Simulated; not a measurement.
`C/C(F)=C/C(F)F` + H₂ → `F/C=C/C(F)F` + CH₄ at 298.15 K and 1 bar (hydrogenolysis of a C–C bond).

Gas-phase electronic energies from the program, PBE0-D4/def2-TZVP geometries. CCSD(T)/CBS is the MP2 limit (def2-TZVPP, def2-QZVPP) plus CCSD(T) − MP2 in def2-TZVPP, frozen cores. This one scheme is used for every species. Double bonds are as drawn, so ΔE can hold a change between cis and trans. One conformer a species, not always the lowest.

```tsv
species	CCSD(T)/CBS energy (Eh)	H − E (kJ/mol)	S (J/(mol·K))
`C/C(F)=C/C(F)F`	-454.57160	248.0	357.0
H₂	-1.17544	35.1	130.4
`F/C=C/C(F)F`	-415.29931	171.0	323.2
CH₄	-40.46206	127.4	186.2
```

H − E and S are ideal-gas, rigid-rotor, harmonic terms from PBE0-D4/def2-TZVP, for one conformer and one mirror image of each species. For small species the MP2-based limit differs from directly extrapolated CCSD(T) by up to some mEh (0.8 for H₂); such offsets cancel only in part. 1 Eh = 2625.50 kJ/mol, R = 8.31446 J/(mol·K).

Task: By hand: ΔE, ΔH, ΔS and ΔG.

Result: ΔE = (-415.29931) + (-40.46206) − (-454.57160) − (-1.17544) = -0.01433 Eh = -37.6 kJ/mol. Δ(H − E) = 171.0 + 127.4 − 248.0 − 35.1 = 15.3, so ΔH = -22.3 kJ/mol. ΔS = 323.2 + 186.2 − 357.0 − 130.4 = 22.0 J/(mol·K). ΔG = -22.3 − 298.15 × (22.0)/1000 = -28.9 kJ/mol.

Task: By hand: the equilibrium constant, and the temperature at which ΔG would vanish if ΔH and ΔS stayed fixed.

Result: log₁₀ K = −ΔG/(RT ln 10) = 5.1. ΔH and −TΔS have one sign here, so there is no such temperature.

ΔH outweighs TΔS. A doubt of 5 kJ/mol in ΔE shifts log₁₀ K by 0.9 here. Other conformers and mirror images would add mixing entropy, several J/(mol·K) or more a flexible species. Modes under 60 cm⁻¹, often nearly free rotors, make the harmonic entropy too high. These are equilibria of isolated gas molecules and say nothing of rates. Largest T1 diagnostic: 0.012 (customary marks: 0.02 for closed shells, 0.045 for open ones).

Wall-clock times of runs on species here (2 to 12 atoms): PBE0-D4/def2-TZVPP single point (4 runs), 0.05 to 3.1 s each on 2 to 4 threads; CCSD(T)/def2-QZVPP single point (2 runs), 0.15 to 4.8 s each on 2 threads; PBE0-D4/def2-TZVP relaxation (4 runs), 0.15 to 31 s each on 2 to 4 threads; MP2/def2-QZVPP single point (2 runs), 13 to 37 s each on 4 threads; PBE0-D4/def2-TZVP vibrational analysis (4 runs), 0.15 s to 3.6 min each on 2 to 4 threads; CCSD(T)/def2-TZVPP single point (4 runs), 0.1 s to 10 min each on 2 to 4 threads. The processor was Arm Neoverse V2 (where recorded). Some hosts were shared, and the program was a development build.
